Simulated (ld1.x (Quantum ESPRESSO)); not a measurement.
Building the TM potential for Os (LDA (PZ), scalar-relativistic).

The input file (ld1.x (Quantum ESPRESSO) 7.5):

```
&input
   title='Os', zed=76., rel=1, dft='PZ', iswitch=3,
   config='[Xe] 4f14 5d6 6s1.75 6p0',
   nld=3, rlderiv=1.80, eminld=-9.0, emaxld=5.0, deld=0.04
 /
 &inputp
   pseudotype=2, tm=.true., lloc=-2, rcloc=0.95,
   nlcc=.false.,
   file_pseudopw='Os.UPF', file_wfcaegen='ae.wfc', file_wfcncgen='nc.wfc', file_beta='beta', file_chi='chi'
 /
3
5S  1  0   2.00   0.00  1.65  1.65  0.0
5P  2  1   6.00   0.00  1.15  1.15  0.0
5D  3  2   6.00   0.00  1.30  1.30  0.0
 &test
   configts(1)='5s2 5p6 5d6 6s1.75 6p0'
 /
```

Command:

```bash
ld1.x < Os.in > Os.out
```

Output (shortened: banner, matrices, multipoles, cross overlaps and the repeated all-electron block are left out):

```
[... start of the log left out ...]
      Enforcing V''(0)=0 (lloc=-2)

      Local pseudo, rcloc= 0.946 Estimated cut-off energy=    35.03 Ry

      Wfc   5S  rcut= 1.639  Using Troullier-Martins method

      Wfc   5P  rcut= 1.155  Using Troullier-Martins method

      Wfc   5D  rcut= 1.309  Using Troullier-Martins method

       Warning: n=2, l=0 expected 1 nodes, found 2
       Setting wfc to zero for this iteration
       (This warning will only be printed once per wavefunction)

     ------------------- End of pseudopotential generation -------------------

     Computing logarithmic derivative in   1.80045

       Warning: n=1, l=0 expected 0 nodes, found 1
       Setting wfc to zero for this iteration
       (This warning will only be printed once per wavefunction)

       Warning: n=2, l=1 expected 0 nodes, found 1
       Setting wfc to zero for this iteration
       (This warning will only be printed once per wavefunction)

       Warning: n=3, l=2 expected 0 nodes, found 1
       Setting wfc to zero for this iteration
       (This warning will only be printed once per wavefunction)

 %%%%%%%%%%%%%%%%%%%%%%%%%%%%%%%%%%%%%%%%%%%%%%%%%%%%%%%%%%%%%%%%%%%%%%%%%%%%%%
     Error in routine run_pseudo (1):
     Errors in PS-KS equation
 %%%%%%%%%%%%%%%%%%%%%%%%%%%%%%%%%%%%%%%%%%%%%%%%%%%%%%%%%%%%%%%%%%%%%%%%%%%%%%

     stopping ...
```

The run stopped because the pseudo-atom solver did not find the valence states with the expected number of nodes, which is the usual sign of a ghost state.

The run took about 1.2 s on one core of a shared server CPU.
